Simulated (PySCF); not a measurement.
Predicted spectroscopic data

[PySCF: coordinates at the GFN2-xTB level; σ from GIAO-PBE0/pcSseg-1; gas phase; one averaged value for each set of equivalent atoms; one conformer; non-relativistic Hamiltonian]

References, each an isolated molecule treated in the same way: 1H (σref 31.72) and 13C (σref 186.93) vs TMS. Where no couplings were computed, multiplicities follow the n + 1 count of equivalent neighbours, and m marks all less simple cases (inequivalent or close neighbours, rings, F or P nearby). Shifts are as computed. Against solution values, carbons near 30 ppm lie about +3 ppm off and those near 130 ppm about +5 ppm. Of 1309 compounds with measured shifts, 239 miss one by over three times the rms of a fit or turn the order of signals round; such compounds aren't used in these exercises.

Compound 1 (C$_{6}$H$_{14}$Si$_{3}$). 1H NMR (500 MHz, computed): δ 4.75 (m, 1H), 4.64 (m, 1H), 4.53 (m, 1H), 4.48 (m, 1H), 4.48 (m, 1H), 4.47 (m, 1H), 1.70 (d, 3H), 1.38 (m, 1H), 1.35 (m, 1H), 0.56 (m, 1H), 0.31 (m, 1H), -0.38 (m, 1H). 13C{1H} NMR (computed): δ 90.7, 73.0, 16.7, 3.8, -2.5, -14.3. Structure: SMILES C#C[C@@H]1[SiH2]C[SiH2][C@H](C)[SiH2]1.

Compound 2 (C$_{6}$H$_{14}$Si$_{3}$). 1H NMR (500 MHz, computed): δ 6.12 (m, 1H), 6.02 (m, 1H), 3.55 (s, 6H), 2.15 (s, 3H), 1.91 (s, 3H). 13C{1H} NMR (computed): δ 150.2, 134.6, 118.8, 82.6, 27.3, 6.5. Structure: SMILES C=C(C)[Si]([SiH3])([SiH3])C#CC.

Of two timed runs behind this (PBE0/pcSseg-1 NMR shielding; inputs of 23 atoms), the shorter needed 1.8 min of wall time and the longer 1.9 min, on one thread of Arm Neoverse N1. The hosts were shared with other jobs.
